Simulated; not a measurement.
The gradient vanishes at this geometry of TaH5 (point group C2v).

```xyz
6

Ta     0.0009    -0.0028     0.0000
H      1.8254     0.0316     0.0000
H      0.5549     1.7126     0.0000
H     -1.4555     1.0594     0.0000
H     -1.4954    -1.0474     0.0000
H      0.5699    -1.7535     0.0000
```
Charge 0, spin multiplicity 1.

### Question
A frequency calculation with PBE/def2-TZVP with def2 ECPs, restricted follows. What does it show?

### Answer
Saddle of order 4, 1637i, 1512i, 1438i, 547i cm⁻¹. Modes (cm⁻¹): 1637i, 1512i, 1438i, 547i, 559, 694, 815, 1317, 1473, 1679, 1753, 1846. The lowest imaginary mode moves mainly H6, H5, H2. Stepping along it and relaxing lowers the energy by 83.9 kcal/mol: the bonds are kept, in a shape that is five-coordinate with largest angles of 124° and 124° (that point against this one: H–Ta 1.76/1.80 against 1.80/1.82/1.84 Å; sorted bond angles differing by up to 45°), and the point group is then C4v (minimum). Spin–orbit coupling is left out, which matters for heavy atoms.
